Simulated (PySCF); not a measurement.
## Bonding in `CO[Si](F)(OC)OC(C)=O`

C4H9FO4Si.
Numbering: `[CH3:1][O:2][Si:3]([F:4])([O:5][CH3:6])[O:7][C:8]([CH3:9])=[O:10]` (hydrogens: H11, H12, H13 on C1; H14, H15, H16 on C6; H17, H18, H19 on C9)

Cartesian coordinates in Å at the GFN2-xTB level; atoms count from 1:
```
atom  x, y, z in Å
C1    -2.439   -2.163   -0.222
O2    -1.115   -1.695   -0.144
Si3   -0.598   -0.255    0.311
F4    -0.917    0.028    1.868
O5    -1.270    0.890   -0.581
C6    -1.165    2.302   -0.544
O7     1.020   -0.505    0.269
C8     2.014    0.369    0.123
C9     3.358   -0.275    0.302
O10    1.836    1.532   -0.116
H11   -2.397   -3.201   -0.552
H12   -2.920   -2.107    0.755
H13   -3.012   -1.571   -0.935
H14   -1.637    2.686    0.361
H15   -1.681    2.683   -1.424
H16   -0.117    2.602   -0.559
H17    4.141    0.398   -0.034
H18    3.498   -0.495    1.359
H19    3.391   -1.213   -0.245
```

Bond orders from the PBE0/pcSseg-1 density (PySCF). One conformer (not necessarily the lowest) at the GFN2-xTB geometry, without solvent, vibrations or thermal averaging.

(1) Where do the orders between heavy atoms depart from those drawn in the SMILES?

(2) Set the Mayer orders of the bonds between heavy atoms beside their lengths.

## Answers

(1) The largest departure is 0.153, at O5–C6 (drawn single, 0.847). Drawn single, order below 0.88: C1–O2 (0.869) and O5–C6 (0.847).

(2) 
```json
{"bond": "C1–O2", "drawn as": "single", "length (Å)": "1.406", "Mayer order": "0.869"}
{"bond": "O2–Si3", "drawn as": "single", "length (Å)": "1.596", "Mayer order": "1.088"}
{"bond": "Si3–F4", "drawn as": "single", "length (Å)": "1.615", "Mayer order": "0.945"}
{"bond": "Si3–O5", "drawn as": "single", "length (Å)": "1.600", "Mayer order": "1.077"}
{"bond": "O5–C6", "drawn as": "single", "length (Å)": "1.416", "Mayer order": "0.847"}
{"bond": "Si3–O7", "drawn as": "single", "length (Å)": "1.638", "Mayer order": "0.889"}
{"bond": "O7–C8", "drawn as": "single", "length (Å)": "1.332", "Mayer order": "1.040"}
{"bond": "C8–C9", "drawn as": "single", "length (Å)": "1.501", "Mayer order": "1.004"}
{"bond": "C8–O10", "drawn as": "double", "length (Å)": "1.200", "Mayer order": "1.964"}
```

By pair of heavy elements: C–O: lowest O5–C6 (0.847, 1.416 Å), highest C8–O10 (1.964, 1.200 Å). O–Si: lowest Si3–O7 (0.889, 1.638 Å), highest O2–Si3 (1.088, 1.596 Å).

Question: And the bonds to hydrogen?

Answer: C–H: 0.94 to 0.97 (9 bonds).

Question: Sum the orders of all bonds at each heavy atom with more than one neighbour and set the sums beside the valence in the SMILES.

Answer: C1 3.769 (drawn 4), O2 1.957 (drawn 2), Si3 3.999 (drawn 4), O5 1.924 (drawn 2), C6 3.737 (drawn 4), O7 1.929 (drawn 2), C8 4.008 (drawn 4), C9 3.853 (drawn 4). Orders between atoms that aren't bonded are not in these sums.

Mayer orders depend on the basis set.

Timing: the PBE0/pcSseg-1 NMR shielding run behind this (19 atoms in its input) needed 63 s of wall time on one thread of Arm Neoverse V1, with a peak memory of 1.1 GiB. The host was shared with other jobs, which can slow a run.
